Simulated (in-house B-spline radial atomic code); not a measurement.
**Binding energies in neutral polonium**

NIST's tabulated ground configuration is [Xe] 4f14 5d10 6s2 6p4; each binding energy is the energy of the ion with one electron taken from that subshell, relaxed, less that of the parent. All numbers are computed (Dirac-Kohn-Sham PBE, spherical fractional occupations; Fermi nucleus of rms radius 5.5628 fm) with a B-spline radial code for spherical atoms, not measured. Energies include first-order Breit, QED and recoil terms.

```json
{"subshell": "1s", "X-ray name": "K", "binding energy (eV)": "93225.6", "-ε (eV)": "93034.8", "relaxation (eV)": "-667.9"}
{"subshell": "2s", "X-ray name": "L1", "binding energy (eV)": "16831.8", "-ε (eV)": "16776.9", "relaxation (eV)": "-124.1"}
{"subshell": "2p1/2", "X-ray name": "L2", "binding energy (eV)": "16229.7", "-ε (eV)": "16134.8", "relaxation (eV)": "-162.0"}
{"subshell": "2p3/2", "X-ray name": "L3", "binding energy (eV)": "13770.1", "-ε (eV)": "13678.7", "relaxation (eV)": "-131.9"}
{"subshell": "3s", "X-ray name": "M1", "binding energy (eV)": "4093.3", "-ε (eV)": "4071.1", "relaxation (eV)": "-36.6"}
{"subshell": "3p1/2", "X-ray name": "M2", "binding energy (eV)": "3804.8", "-ε (eV)": "3778.7", "relaxation (eV)": "-39.7"}
{"subshell": "3p3/2", "X-ray name": "M3", "binding energy (eV)": "3254", "-ε (eV)": "3226.9", "relaxation (eV)": "-34.9"}
{"subshell": "3d3/2", "X-ray name": "M4", "binding energy (eV)": "2783.4", "-ε (eV)": "2746.2", "relaxation (eV)": "-42.4"}
{"subshell": "3d5/2", "X-ray name": "M5", "binding energy (eV)": "2666.9", "-ε (eV)": "2629.6", "relaxation (eV)": "-40.7"}
{"subshell": "4s", "X-ray name": "N1", "binding energy (eV)": "959.7", "-ε (eV)": "946.6", "relaxation (eV)": "-16.4"}
{"subshell": "4p1/2", "X-ray name": "N2", "binding energy (eV)": "831.9", "-ε (eV)": "818.4", "relaxation (eV)": "-16.4"}
{"subshell": "4p3/2", "X-ray name": "N3", "binding energy (eV)": "695.4", "-ε (eV)": "681.6", "relaxation (eV)": "-15.2"}
{"subshell": "4d3/2", "X-ray name": "N4", "binding energy (eV)": "487.3", "-ε (eV)": "472.8", "relaxation (eV)": "-15.1"}
{"subshell": "4d5/2", "X-ray name": "N5", "binding energy (eV)": "461.8", "-ε (eV)": "447.2", "relaxation (eV)": "-14.8"}
{"subshell": "4f5/2", "X-ray name": "N6", "binding energy (eV)": "190.7", "-ε (eV)": "175.7", "relaxation (eV)": "-14.7"}
{"subshell": "4f7/2", "X-ray name": "N7", "binding energy (eV)": "184.8", "-ε (eV)": "169.8", "relaxation (eV)": "-14.5"}
{"subshell": "5s", "X-ray name": "O1", "binding energy (eV)": "178.9", "-ε (eV)": "171.1", "relaxation (eV)": "-8.5"}
{"subshell": "5p1/2", "X-ray name": "O2", "binding energy (eV)": "133.6", "-ε (eV)": "125.9", "relaxation (eV)": "-8.1"}
{"subshell": "5p3/2", "X-ray name": "O3", "binding energy (eV)": "106.2", "-ε (eV)": "98.8", "relaxation (eV)": "-7.6"}
{"subshell": "5d3/2", "X-ray name": "O4", "binding energy (eV)": "41.71", "-ε (eV)": "35.10", "relaxation (eV)": "-6.59"}
{"subshell": "5d5/2", "X-ray name": "O5", "binding energy (eV)": "38.17", "-ε (eV)": "31.66", "relaxation (eV)": "-6.44"}
{"subshell": "6s", "X-ray name": "P1", "binding energy (eV)": "21.17", "-ε (eV)": "16.78", "relaxation (eV)": "-4.45"}
{"subshell": "6p", "X-ray name": "-", "binding energy (eV)": "9.38", "-ε (eV)": "5.79", "relaxation (eV)": "-3.59"}
```

Relaxation = -ε minus the binding energy without Breit, QED and recoil terms. With a density functional, K lines can miss by some tenths of a per cent, more in light atoms. For a density functional the relaxation so defined is negative, because -ε of a Kohn-Sham level is smaller than the binding energy.

Emission lines follow as differences of binding energies, with λ = 12398.42 eV·Å / E:

```
 line          holes  energy (eV)  wavelength (Å)
 K-L3     1s → 2p3/2      79455.5         0.15604
 K-L2     1s → 2p1/2      76995.9         0.16103
 K-M3     1s → 3p3/2      89971.6          0.1378
L3-M5  2p3/2 → 3d5/2      11103.2          1.1167
L2-M4  2p1/2 → 3d3/2      13446.3         0.92207
L1-M3     2s → 3p3/2      13577.8         0.91314
L3-M1     2p3/2 → 3s       9676.8          1.2813
L2-N4  2p1/2 → 4d3/2      15742.4         0.78758
M5-N7  3d5/2 → 4f7/2       2482.1          4.9951
M4-N6  3d3/2 → 4f5/2       2592.7           4.782
```

(1) What screening constant σ does Moseley's law, E = (3/4)·13.6057 eV·(Z - σ)², need for K-L3?

Moseley's non-relativistic formula needs a falling, then negative, screening constant for heavy elements, because relativity binds the 1s electron more strongly than the formula allows.

(2) What does it cost to remove both a 1s and a 5d5/2 electron?

(3) What does it cost to remove both a 2s and a 6s electron?

(4) What does it cost to remove both a 5d5/2 and a 5d3/2 electron?

Results:

(1) σ = -4.24.

(2) 93280 eV, which is 16.23 eV more than the two single binding energies together.

(3) 16864 eV, which is 11.19 eV more than the two single binding energies together.

(4) 93.994 eV, which is 14.11 eV more than the two single binding energies together.

Cost: 37 timed runs behind this took 1.1 to 1.6 s of wall time each (median 1.4 s), on one thread (processor not recorded).
